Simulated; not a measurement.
**MP2, SCS-MP2 and SOS-MP2 from spin components**

System: dimethyl carbonate (C3H6O3), singlet, at a GFN2-xTB geometry. Level: MP2/def2-SV(P). Sums are taken with unrounded values, so a last digit can differ.

Here is a job for the program.
Input:
```yaml
crystal:
  periodic: [false, false, false]
  atoms:
    - {symbol: C, position_ang: [2.32517331, 0.09994214, 0.05033470]}
    - {symbol: O, position_ang: [1.10482066, -0.54437804, 0.39359877]}
    - {symbol: C, position_ang: [-0.00225252, 0.06041020, -0.03827659]}
    - {symbol: O, position_ang: [-0.04037348, 1.07614926, -0.67209545]}
    - {symbol: O, position_ang: [-1.06015611, -0.65053184, 0.35332550]}
    - {symbol: C, position_ang: [-2.32406787, -0.12639913, -0.03399431]}
    - {symbol: H, position_ang: [2.33572923, 1.12457047, 0.42682949]}
    - {symbol: H, position_ang: [3.11149818, -0.48764306, 0.51637074]}
    - {symbol: H, position_ang: [2.45383247, 0.12126973, -1.03361495]}
    - {symbol: H, position_ang: [-3.06483642, -0.80965771, 0.37240314]}
    - {symbol: H, position_ang: [-2.40104093, -0.07929089, -1.12196490]}
    - {symbol: H, position_ang: [-2.46262854, 0.87711717, 0.37296294]}
basis:
  gaussian:
    orbitals: def2-SV_P_.json
magnetization: {spin_polarized: false}
correlation: {method: mp2}
```
The basis file holds def2-SV(P) in the JSON format of the Basis Set Exchange.

It gave an SCF energy of -341.421773 Eh, a same-spin correlation energy of -0.238272 Eh and an opposite-spin one of -0.668328 Eh.

Task: Work out the MP2, SCS-MP2 (6/5 and 1/3) and SOS-MP2 (1.3 and 0) correlation and total energies.

Result: MP2: -0.668328 + (-0.238272) = -0.906600 Eh, total -342.328373 Eh, as the program printed. SCS-MP2: 1.2 × (-0.668328) + (-0.238272)/3 = -0.881418 Eh, total -342.303191 Eh. SOS-MP2: 1.3 × (-0.668328) = -0.868827 Eh, total -342.290600 Eh. Opposite spins carry 74 % of the MP2 correlation; same-spin pairs are already kept apart by exchange.
